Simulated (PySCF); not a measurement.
**Steps of a relaxation of [Lu(MeCOO)]2+**

[Lu(MeCOO)]2+ (singlet in the valence; each metal's 4f electrons, 14 of them, lie in its core potential, out of spins and levels). PySCF 2.14.0, RKS r2SCAN, Lu lcecp-1-SVP with ECP60, O def2-SVP, C def2-SVP, H def2-SVP; non-relativistic Hamiltonian with scalar-relativistic core potentials where named; density fitting; no spin-orbit coupling. Origin of the start: template. Columns: position (Å) and force (eV/Å). Energies are counted from the last step; some of the 8 steps are shown. Forces carry noise of the integration grid, about 0.01 to 0.03 eV/Å.

Run from Python with OMP_NUM_THREADS=2. Where DIIS fails, smearing, a level shift and second-order steps follow.
It took 38 s on 2 threads of Arm Neoverse V2, on a shared host, from the converged density of the start.

```xyz
8
step 0  E = 1.313 eV
Lu    0.0000    0.0000   -0.7082     0.01    0.00    4.63
O     1.1000    0.0000    1.4080     0.15    0.00   -3.46
O    -1.1000    0.0000    1.4080    -0.09    0.00   -3.41
C     0.0000    0.0000    2.0380     0.00    0.00    3.11
C     0.0000    0.0000    3.5480    -0.59    0.00   -1.17
H    -1.0277    0.0000    3.9113    -0.27    0.00    0.07
H     0.5138   -0.8900    3.9113     0.39   -0.29    0.12
H     0.5138    0.8900    3.9113     0.39    0.29    0.12
```

```xyz
8
step 2  E = 0.168 eV
Lu    0.0084    0.0000   -0.3999     0.02    0.00   -1.64
O     1.0659    0.0000    1.2792     0.72    0.00    2.17
O    -1.0702    0.0000    1.2677    -0.72    0.00    2.07
C    -0.0084    0.0000    2.0780    -0.08    0.00   -2.81
C    -0.0325    0.0000    3.5085     0.25    0.00    0.69
H    -1.0590    0.0000    3.9070     0.09    0.00   -0.11
H     0.5479   -0.8782    3.8935    -0.14    0.24   -0.18
H     0.5479    0.8782    3.8935    -0.14   -0.24   -0.18
```

```xyz
8
step 5  E = 0.000 eV
Lu    0.0174    0.0000   -0.4095     0.01    0.00   -0.03
O     1.0847    0.0000    1.3357     0.01    0.00    0.03
O    -1.0964    0.0000    1.3111     0.01    0.00    0.03
C    -0.0162    0.0000    2.0544    -0.03    0.00   -0.03
C    -0.0301    0.0000    3.5043     0.01    0.00    0.01
H    -1.0538    0.0000    3.8984     0.01    0.00    0.01
H     0.5472   -0.8745    3.8666     0.00    0.00   -0.01
H     0.5472    0.8745    3.8666     0.00    0.00   -0.01
```

Task: Where does the relaxation end?

Result: It converges at step 7 in Cs:
```xyz
8
step 7  E = 0
Lu    0.0209    0.0000   -0.4103
O     1.0837    0.0000    1.3384
O    -1.0976    0.0000    1.3099
C    -0.0192    0.0000    2.0542
C    -0.0310    0.0000    3.5045
H    -1.0525    0.0000    3.9033
H     0.5478   -0.8744    3.8638
H     0.5478    0.8744    3.8638
```

Task: How did the contacts change?

Result: 
```json
{"contact": "Lu1–O2 (MeCOO)", "start (Å)": "2.385", "end (Å)": "2.046"}
```


No frequency check is given that shows the relaxed geometry to be a minimum. An lcecp potential fixes the number of 4f electrons, so in runs with it no electron can move into or out of that shell.
